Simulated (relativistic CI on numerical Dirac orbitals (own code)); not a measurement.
# Sensitivity of the levels of Bh⁷³⁺ to α and to the nuclear radius

Computed by Dirac-Coulomb-Breit CI, KLI orbitals optimised for each configuration, derivatives by finite differences, unscaled Slater integrals, QED left out (own radial code, finite nucleus).

CI space (outside the closed core [Ar] 3d10): 4s2 4p4, 4s2 4p3 4d, 4s 4p5, 4s2 4p2 4d2, 4s2 4p3 4f, 4p6, 4s 4p4 4d, 4s2 4p2 4f2. Levels of other configurations are missing.

With x = (α/α₀)² − 1 an excitation energy changes as ω = ω₀ + qx; K = 2q/ω₀ is the relative enhancement. Terms are leading LS components, so labels can repeat. The field-shift factor is F = δν/δ⟨r²⟩ for the transition from the lowest level.

Lowest level 4s2 4p4 3P_2.

```
           Level  ω₀ (cm⁻¹)   q (cm⁻¹)       K  F (GHz/fm²)
    4s2 4p4 1S_0     123330       5479  0.0889         22.6
4s2 4p3 4d 3D°_2    2279201     188900   0.166          339
4s2 4p3 4d 3P°_0    2323660     192300   0.166          347
4s2 4p3 4d 3D°_1    2338079     197600   0.169          299
4s2 4p3 4d 3F°_3    2338579     191400   0.164          352
4s2 4p3 4d 3F°_4    3376948  1.324e+06   0.784          571
4s2 4p3 4d 3D°_2    3453176  1.348e+06   0.781          462
4s2 4p3 4d 3D°_3    3594248  1.347e+06    0.75          552
4s2 4p3 4d 3D°_1    3650531  1.351e+06    0.74          539
4s2 4p2 4d2 3F_2    4572588     410100   0.179          549
4s2 4p2 4d2 3P_0    4703728     420300   0.179          553
4s2 4p2 4d2 3F_3    5717554   1.54e+06   0.539          757
4s2 4p2 4d2 1G_4    5740128  1.493e+06    0.52          793
    4s2 4p4 3P_1    5765727  8.209e+06    2.85       -12900
4s2 4p2 4d2 3P_2    5772377  3.885e+06    1.35        -1140
    4s2 4p4 1D_2    5812573  6.237e+06    2.15        -9880
4s2 4p2 4d2 3P_1    5821029  2.701e+06   0.928          730
 4s2 4p3 4f 3F_3    5940413  1.391e+06   0.468          723
 4s2 4p3 4f 3F_2    6000871  2.257e+06   0.752         -510
 4s2 4p3 4f 3D_1    6008791  1.493e+06   0.497          587
 4s2 4p3 4f 3G_4    6067617  1.434e+06   0.473          798
 4s2 4p3 4f 3G_5    6314386   1.68e+06   0.532          936
 4s2 4p3 4f 3F_3    6318574  1.693e+06   0.536          871
```

At this charge energies of transitions that change n are usually good to better than 1 %, and those within a shell (Δn = 0) to a few per cent.
